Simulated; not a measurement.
Reactions of `C#[C][Al]([NH2])[F]`.

Isolated molecules relaxed with PBE0-D4/def2-TZVP; ΔE leaves out vibrations. CCSD(T)/CBS is the MP2 limit (def2-TZVPP, def2-QZVPP) plus CCSD(T) − MP2 in def2-TZVPP, frozen cores. This one scheme is used for every species. Double bonds are as drawn, so ΔE can hold a change between cis and trans. For Br, Ga, Ge outer-core shells are correlated without core-valence functions, which leaves a few kJ/mol of doubt a bond. Scalar relativity is left out up to krypton. Each species was taken in one conformer, which may not be the lowest.

(1) Order these by ΔE at CCSD(T)/CBS, lowest first. (Best estimate.)
A. `C#[C][Al]([NH2])[F]` + `CC` → `C[CH2][Al]([NH2])[F]` + `C#C`
B. `C#[C][Al]([NH2])[F]` + `C[S][GeH2][CH3]` → `C[S][Al]([NH2])[F]` + `C#[C][GeH2][CH3]`
C. `C#[C][Al]([NH2])[F]` + `NCF` → `C#[C][Al]([NH2])[NH2]` + `FCF`
D. `C#[C][Al]([NH2])[F]` + CH₃SH → `C[S][Al]([NH2])[F]` + `C#C`
E. `C#[C][Al]([NH2])[F]` + `C/C(F)=C\O` → `C#[C][Al]([CH3])[F]` + `N/C(F)=C\O`
F. `C#[C][Al]([NH2])[F]` + PH₃ → `[NH2][Al]([F])[PH2]` + `C#C`
G. `C#[C][Al]([NH2])[F]` + `[F][Ga]([F])[Br]` → `[NH2][Al]([F])[Br]` + `C#[C][Ga]([F])[F]`
H. `C#[C][Al]([NH2])[F]` → `N=[C]1[AlH][CH]1F`

Largest T1 diagnostic: 0.016, for `N=[C]1[AlH][CH]1F`.

Answers

(1) D (-0.40 eV), G (-0.21 eV), B (-0.11 eV), F (+0.16 eV), A (+0.77 eV), E (+0.98 eV), C (+1.25 eV), H (+5.51 eV).

Wall-clock times of runs on species here (4 to 12 atoms): PBE0-D4/def2-TZVPP single point (20 runs), 0.35 to 4.3 s each; PBE0-D4/def2-TZVP vibrational analysis (18 runs), 6 s to 3.5 min each. They ran on 2 to 4 threads of various AMD EPYC, Arm Neoverse and Intel Xeon processors (where recorded). Some hosts were shared, so the times are rough. The program was a development build.
